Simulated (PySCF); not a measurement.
Nuclear repulsion and electron count by hand

System: OSi, charge +1, doublet, at a GFN2-xTB geometry (a state made from the parent by changing its charge; the spin is typed, not shown lowest). Level: CAMB3LYP/6-31G** in PySCF. Sums are taken with unrounded values, so a last digit can differ.

Coordinates (Å):

```
atom        x        y         z
----  -------  -------  --------
Si1   0.00000  0.00000  -0.54027
O2    0.00000  0.00000   0.94546
```

**Question.** Work out the nuclear repulsion energy and the numbers of alpha and beta electrons.

**Answer.** In atomic units each pair adds Z_i Z_j / r_ij, with r in bohr (1 bohr = 0.529177 Å).
| pair | r (Å) | r (bohr) | Z_i Z_j | term (Eh) |
|---|---|---|---|---|
| Si1-O2 | 1.4857 | 2.8076 | 112 | 39.8914 |
The sum is 39.8914 Eh; PySCF gives 39.8914 Eh. The atomic numbers add up to 22, so at charge +1 there are 21 electrons; multiplicity 2 means 1 unpaired, so 11 alpha and 10 beta.
